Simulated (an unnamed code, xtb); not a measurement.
**Ligand exchange: C2H6AlBr + HOF → C2H7AlO + BrF**

Species: C2H6AlBr `C[CH2][AlH][Br]`, singlet; HOF (hypofluorous acid) `OF`, singlet; C2H7AlO `C[CH2][AlH][OH]`, singlet; BrF (bromine fluoride), singlet. The partners trade Br for OH: Al–Br and F–OH bonds give way to Al–OH and F–Br.

Shapes, held fixed at every level: PBE0-D4/def2-TZVP. Flexible molecules stand in one conformer, not always the lowest. Programs: unnamed code, xtb 6.7.1. The zero-point and thermal change to 298 K, harmonic and unscaled (PBE0-D4/def2-TZVP), is -1.1 kJ/mol.

**Question.** Estimate ΔH(298 K) of this reaction.

**Answer.** The highest level, CCSD(T)/def2-TZVPP, gives ΔH(298 K) = -142.0 kJ/mol; the levels span -169.4 to -135.3. The column of differences is taken from that level and isn't an error. No measured value is set beside it here. Relativity is left out for Br. Outer-core shells of Br are correlated, in sets that cover them unevenly. Core time is wall time times threads, on shared x86 and Arm servers, and rough.

```json
{"level": "GFN1-xTB", "kind": "semi-empirical", "ΔH(298 K) (kJ/mol)": "-169.4", "less CCSD(T)/def2-TZVPP": "-27.4", "core time (sum over the molecules)": "–"}
{"level": "HF/def2-TZVPP", "kind": "Hartree–Fock", "ΔH(298 K) (kJ/mol)": "-148.0", "less CCSD(T)/def2-TZVPP": "-6.0", "core time (sum over the molecules)": "–"}
{"level": "PBE-D4/def2-TZVPP", "kind": "GGA", "ΔH(298 K) (kJ/mol)": "-135.3", "less CCSD(T)/def2-TZVPP": "+6.7", "core time (sum over the molecules)": "11 s"}
{"level": "B3LYP-D4/def2-TZVPP", "kind": "global hybrid", "ΔH(298 K) (kJ/mol)": "-149.3", "less CCSD(T)/def2-TZVPP": "-7.3", "core time (sum over the molecules)": "19 s"}
{"level": "wB97M-V/def2-TZVPP", "kind": "range-separated hybrid", "ΔH(298 K) (kJ/mol)": "-145.4", "less CCSD(T)/def2-TZVPP": "-3.4", "core time (sum over the molecules)": "42 s"}
{"level": "wB97X-V/def2-TZVPP", "kind": "range-separated hybrid", "ΔH(298 K) (kJ/mol)": "-141.8", "less CCSD(T)/def2-TZVPP": "+0.2", "core time (sum over the molecules)": "30 s"}
{"level": "CCSD/def2-TZVPP", "kind": "coupled cluster or CI", "ΔH(298 K) (kJ/mol)": "-144.8", "less CCSD(T)/def2-TZVPP": "-2.8", "core time (sum over the molecules)": "–"}
{"level": "CCSD(T)/def2-TZVPP", "kind": "coupled cluster or CI", "ΔH(298 K) (kJ/mol)": "-142.0", "less CCSD(T)/def2-TZVPP": "0.0", "core time (sum over the molecules)": "4.8 min"}
```

Timing: wall time on various AMD EPYC and Intel Xeon processors (where recorded): B3LYP-D4/def2-TZVPP single point in the unnamed code (4 runs, 2 to 11 atoms), 0.41 to 3.7 s each on 2 to 4 threads; wB97M-V/def2-TZVPP single point in the unnamed code (4 runs, 2 to 11 atoms), 1 to 7.5 s each on 2 to 4 threads; PBE0-D4/def2-TZVP vibrational analysis in the unnamed code (4 runs, 2 to 11 atoms), 3.3 s to 1.8 min each on 2 to 4 threads. This isn't a like-for-like benchmark. Some hosts were shared with other jobs. The unnamed code was a development build.
